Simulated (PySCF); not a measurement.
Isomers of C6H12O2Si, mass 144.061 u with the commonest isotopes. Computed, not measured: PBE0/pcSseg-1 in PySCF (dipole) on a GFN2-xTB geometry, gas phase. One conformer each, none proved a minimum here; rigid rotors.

Question: Order these by rotational constant A, smallest first.
A. `[CH3:1][CH2:2][C@@H:3]1[CH2:4][C@@:5]1([SiH3:6])[O:7][CH:8]=[O:9]` with C1–C2–C3–C4 160°, C4–C5–O7–C8 -166°, C5–O7–C8–O9 2°
B. `[CH3:1][O:2][CH2:3][C@@H:4]1[CH2:5][C@:6]1([SiH3:7])[CH:8]=[O:9]` with C1–O2–C3–C4 71°, O2–C3–C4–C5 -105°, C5–C6–C8–O9 152°
C. `[CH3:1][CH2:2][O:3][C@@H:4]1[CH:5]=[CH:6][Si@H:7]([OH:8])[CH2:9]1` with C1–C2–O3–C4 175°, C2–O3–C4–C5 -167°, C6–Si7–O8–H -51°, O3–C4–C5–C6 -143°, C5–C6–Si7–O8 131°, C6–Si7–C9–C4 -19°, O3–C4–C9–Si7 145°
D. `[CH3:1][C:2]([CH:3]=[O:4])([CH:5]=[O:6])[CH2:7][CH2:8][SiH3:9]` with C1–C2–C3–O4 -167°, C1–C2–C5–O6 -11°, C1–C2–C7–C8 56°, C2–C7–C8–Si9 174°
E. `[CH2:1]=[CH:2][C@@:3]([CH:4]=[O:5])([CH2:6][SiH3:7])[O:8][CH3:9]` with C1–C2–C3–C4 82°, C2–C3–C4–O5 88°, C2–C3–C6–Si7 -74°, C2–C3–O8–C9 -69°
F. `[CH3:1][C:2](=[O:3])[C@@:4]1([CH3:5])[CH2:6][C@@H:7]1[O:8][SiH3:9]` with C1–C2–C4–C5 6°, C6–C7–O8–Si9 98°

Answer: A (1895 MHz), E (2013 MHz), D (2211 MHz), B (2614 MHz), F (2912 MHz), C (3400 MHz).

Question: Order these by dipole moment, largest first.
A. `[CH3:1][CH2:2][O:3][C@@H:4]1[CH:5]=[CH:6][Si@H:7]([OH:8])[CH2:9]1` with C1–C2–O3–C4 175°, C2–O3–C4–C5 -167°, C6–Si7–O8–H -51°, O3–C4–C5–C6 -143°, C5–C6–Si7–O8 131°, C6–Si7–C9–C4 -19°, O3–C4–C9–Si7 145°
B. `[CH2:1]=[CH:2][C@@:3]([CH:4]=[O:5])([CH2:6][SiH3:7])[O:8][CH3:9]` with C1–C2–C3–C4 82°, C2–C3–C4–O5 88°, C2–C3–C6–Si7 -74°, C2–C3–O8–C9 -69°
C. `[CH3:1][C:2]([CH:3]=[O:4])([CH:5]=[O:6])[CH2:7][CH2:8][SiH3:9]` with C1–C2–C3–O4 -167°, C1–C2–C5–O6 -11°, C1–C2–C7–C8 56°, C2–C7–C8–Si9 174°
D. `[CH3:1][CH2:2][O:3][C@@H:4]1[CH2:5][C@:6]1([SiH3:7])[CH:8]=[O:9]` with C1–C2–O3–C4 71°, C2–O3–C4–C5 -100°, C5–C6–C8–O9 150°

Answer: D (4.39 D), B (3.37 D), C (2.25 D), A (1.24 D).

Question: Order these by rotational constant B, smallest first.
A. `[CH2:1]=[CH:2][C@@:3]([CH:4]=[O:5])([CH2:6][SiH3:7])[O:8][CH3:9]` with C1–C2–C3–C4 82°, C2–C3–C4–O5 88°, C2–C3–C6–Si7 -74°, C2–C3–O8–C9 -69°
B. `[CH3:1][CH2:2][O:3][C@@H:4]1[CH2:5][C@:6]1([SiH3:7])[CH:8]=[O:9]` with C1–C2–O3–C4 71°, C2–O3–C4–C5 -100°, C5–C6–C8–O9 150°
C. `[CH3:1][CH2:2][O:3][C@@H:4]1[CH:5]=[CH:6][Si@H:7]([OH:8])[CH2:9]1` with C1–C2–O3–C4 175°, C2–O3–C4–C5 -167°, C6–Si7–O8–H -51°, O3–C4–C5–C6 -143°, C5–C6–Si7–O8 131°, C6–Si7–C9–C4 -19°, O3–C4–C9–Si7 145°
D. `[CH3:1][C:2]([CH:3]=[O:4])([CH:5]=[O:6])[CH2:7][CH2:8][SiH3:9]` with C1–C2–C3–O4 -167°, C1–C2–C5–O6 -11°, C1–C2–C7–C8 56°, C2–C7–C8–Si9 174°

Answer: C (650.1 MHz), D (703.6 MHz), B (747.2 MHz), A (1008 MHz).

```csv
SMILES,point group,Ia (u·Å²),Ib (u·Å²),Ic (u·Å²),κ,μa (D),μb (D),μc (D)
C=C[C@@](C=O)(C[SiH3])OC,C1,251.00,501.27,563.86,-0.80,3.16,0.69,0.94
CCO[C@@H]1C=C[Si@H](O)C1,C1,148.65,777.36,858.32,-0.96,1.16,0.41,0.21
CC(C=O)(C=O)CC[SiH3],C1,228.53,718.32,790.94,-0.92,1.50,0.90,1.41
CC(=O)[C@@]1(C)C[C@@H]1O[SiH3],C1,173.52,709.40,768.48,-0.95,0.76,2.04,0.19
CC[C@@H]1C[C@@]1([SiH3])OC=O,C1,266.76,497.85,527.00,-0.88,0.98,2.03,0.57
COC[C@@H]1C[C@]1([SiH3])C=O,C1,193.30,704.61,784.10,-0.93,2.42,1.19,2.03
CCO[C@@H]1C[C@]1([SiH3])C=O,C1,190.61,676.35,752.50,-0.92,3.69,2.22,0.83
```

Time and hardware: 7 timed runs behind this (PBE0/pcSseg-1 NMR shielding; inputs of 21 atoms) needed 52 s to 1.7 min of wall time each (median 88 s), on one thread of Arm Neoverse N1 or Arm Neoverse V1. The hosts were shared with other jobs.
